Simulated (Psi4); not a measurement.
CH3OS, charge -1, singlet, at a GFN2-xTB geometry (a state made from the parent by changing its charge) (a gas-phase anion, which may not be bound at this level). Base run: HF/cc-pVDZ (Psi4 1.11).

Here is a job for Psi4.
```
memory 2 GB

molecule {
-1 1
  C    -1.42861243    0.33096091    0.08648613
  S     0.21770956   -0.49266855   -0.16966695
  O     1.29026611    0.55739148    0.22489772
  H    -1.54065635    0.62062658    1.13092353
  H    -2.18846385   -0.39716180   -0.18745496
  H    -1.50468712    1.21433476   -0.54689589
}

set basis cc-pvdz

energy('scf')
print_variables()
```

Each row names what was changed in the base input (with any setting that the change needs).

| change | ΔE vs base (µEh) | SCF cycles | basis functions |
|---|---|---|---|
| base | 0.0 | 9 | 61 |
| guess = huckel | 0.0 | 10 | 61 |
| basis_guess = sto-3g | 0.0 | 9 | 61 |
| d_convergence = 1e-10 | 0.0 | 16 | 61 |
| scf_initial_accelerator = none | 0.0 | 9 | 61 |
| scf_type = pk | -316 | 9 | 61 |
| guess = sadno | 0.0 | 9 | 61 |
| puream = true | 0.0 | 9 | 61 |
| level_shift = 1.0 | 0.0 | 9 | 61 |
| e_convergence = 1e-4 | 0.0 | 9 | 61 |
| d_convergence = 1e-8 | 0.0 | 12 | 61 |
| scf_type = dfdirj+cosx | 213 | 10 | 61 |
| puream = false | -2088 | 9 | 64 |

A gas-phase anion may not be bound at this level; its values then depend on the basis.
